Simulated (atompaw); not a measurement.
# mercury: PAW (atompaw) pseudisation with PBE, scalar-relativistic reference atom.

Hg, PAW, made with atompaw 4.2.0.5 (PBE, scalar-relativistic). Core [Kr] 4d10, reference 4f14 5s2 5p6 5d10 6s2 6p0. Waves: 5s (bound): rc 1.30 bohr; 6s (bound): rc 2.15 bohr; 5p (bound): rc 1.40 bohr; 6p (bound, empty): rc 1.90 bohr; 5d (bound): rc 2.15 bohr; 5d channel at 2.95 Ry: rc 2.15 bohr; 4f (bound): rc 0.70 bohr; 4f channel at -2.8 Ry: rc 0.70 bohr. Local part: bessel scheme, radius 2.00 bohr. Core correction: smooth core density matched at 2.15 bohr. Augmentation charge: sinc compensation charge, radius 1.90 bohr; PAW radius 2.15 bohr; waves and projectors: custom polynom2 7 10 vanderbiltortho.

All-electron outer shells of the reference configuration (PBE, scalar-relativistic, ld1.x):

```json
{"shell": "4p", "level (eV)": "-576.84", "outermost node (bohr)": "0.22", "outermost maximum (bohr)": "0.39"}
{"shell": "4d", "level (eV)": "-348.74", "outermost node (bohr)": "0.20", "outermost maximum (bohr)": "0.40"}
{"shell": "5s", "level (eV)": "-118.18", "outermost node (bohr)": "0.47", "outermost maximum (bohr)": "0.82"}
{"shell": "4f", "level (eV)": "-95.89", "outermost node (bohr)": "–", "outermost maximum (bohr)": "0.37"}
{"shell": "5p", "level (eV)": "-66.52", "outermost node (bohr)": "0.51", "outermost maximum (bohr)": "0.93"}
{"shell": "5d", "level (eV)": "-9.86", "outermost node (bohr)": "0.55", "outermost maximum (bohr)": "1.17"}
{"shell": "6s", "level (eV)": "-6.82", "outermost node (bohr)": "1.08", "outermost maximum (bohr)": "2.21"}
{"shell": "6p", "level (eV)": "-1.05", "outermost node (bohr)": "1.28", "outermost maximum (bohr)": "3.34"}
```

Q: Is a potential produced?

A: No. atompaw 4.2.0.5 stopped with "atompaw: The overlap operator has at least one negative eigenvalue!": the overlap operator built from these waves and projectors is not positive definite.

Run time: the atompaw run behind this lasted 18 s of wall time on one thread (processor not recorded).
